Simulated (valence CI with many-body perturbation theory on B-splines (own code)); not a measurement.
**Questions on Mt XXXVII**

Computed by relativistic CI+MBPT: five valence electrons over a frozen Dirac-Fock core [Xe] 4f14, radial functions for each j: 7 s, 7 p, 8 d, 6 f, 4 g, 1 h, with the one-electron correlation potential Σ1, the two-electron term Σ2, the three-electron term Σ3, Breit, model QED; selected CI, second order for the rest (own B-spline code, finite nucleus).

The last digits are not significant, and no measured levels were compared; by estimate large intervals hold to a few tenths of a per cent, small ones and those within an open d or f shell to about a per cent. The list stops below the first excitations out of the core. Only levels of the ground parity were solved; by the run's estimate the other parity begins above the list, which can be wrong where configurations are misplaced.

Levels are named by their leading jj configuration (3d3/2^4 stands for four electrons in 3d with j = 3/2), which in mixed levels can hold well under half, so a name can repeat and another be missing.

Rates and lifetimes use the calculated energies. Strong lines usually hold to 10 to 20 %, long lifetimes can be off by a factor of two.

(1) What is the ground level?

(2) What is the ionisation energy?

(3) How well does LS coupling describe the low levels?

Answers

(1) (5d3/2^4 5d5/2) J=5/2, composition 27 % 5d5 2D + 23 % 5d5 4P + 20 % 5d5 2F, g = 1.248.

(2) 1235.8 eV; NIST lists 1234 ± 5 eV (theoretical).

(3) Among the lowest 20 levels the leading LS term, summed over configurations, holds 49 % on average. For single configurations the figures are 49 % in LS and 99 % in jj coupling. Terms mix most in the J = 5/2 level at 0 cm⁻¹, where the leading one holds 27 %.

Cost: the calculation behind this needed 4.6 min of wall time on one thread of Arm Neoverse V2. The host was shared with other jobs.
